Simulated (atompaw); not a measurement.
**Plane-wave convergence, PAW (atompaw) potential for Zn (Z = 30)**

atompaw 4.2.0.5 input, output lines left out:

```
Zn 30
GGA-PBE loggrid 1500 logderivrange -11 5 401
4 4 3 0 0 0
4 1 0
0 0 0
c
c
v
v
c
v
v
v
2
1.25 0.95 0.85 1.15
n
n
y
4
n
custom rrkj vanderbiltortho sinc
bessel
1.15
1.25
1.00
1.25
0.85
0.85
```

The pseudo-atom Hamiltonian at the reference potential is diagonalised in spherical Bessel functions j_l(qr) that vanish at 20 bohr, with q² up to the cutoff. All-electron valence levels (Ry): 3s -9.1893, 4s -0.4282, 3p -6.0542, 4p -0.0852, 3d -0.7766.

Task: How do the lowest levels (Ry) of each channel move with the cutoff, and are there ghosts?

Result:

| cutoff (Ry) | s #1 | s #2 | s #3 | p #1 | p #2 | d #1 | d #2 | f #1 | Σ f·Δε (mRy) |
| --- | --- | --- | --- | --- | --- | --- | --- | --- | --- |
| 8 | -7.7673 | -0.2584 | 0.0197 | -2.9739 | -0.0146 | 0.0643 | 0.1494 | 0.1137 | 30076.8 |
| 18 | -8.9926 | -0.3503 | 0.0109 | -5.2661 | -0.0435 | 0.0641 | 0.1479 | 0.1137 | 13687.1 |
| 35 | -9.1789 | -0.3964 | 0.0070 | -5.8982 | -0.0579 | 0.0636 | 0.1448 | 0.1137 | 9424.9 |
| 55 | -9.1884 | -0.4253 | 0.0047 | -6.0111 | -0.0698 | 0.0575 | 0.1059 | 0.1137 | 8609.4 |
| 90 | -9.1892 | -0.4279 | 0.0044 | -6.0529 | -0.0849 | -0.5808 | 0.0655 | 0.1137 | 1968.3 |
| 140 | -9.1893 | -0.4281 | 0.0044 | -6.0541 | -0.0852 | -0.7737 | 0.0653 | 0.1137 | 32.1 |
| 230 | -9.1893 | -0.4282 | 0.0044 | -6.0543 | -0.0852 | -0.7764 | 0.0653 | 0.1137 | 4.1 |
| 400 | -9.1893 | -0.4282 | 0.0044 | -6.0543 | -0.0852 | -0.7768 | 0.0653 | 0.1137 | 0.0 |

Result: no extra level below or beside the all-electron valence levels (s, p, d, f tested); 10 mRy is reached at 230 Ry and 1 mRy at over 300 Ry.

Time and hardware: the atompaw run behind this took 1.5 s of wall time on one thread (processor not recorded).
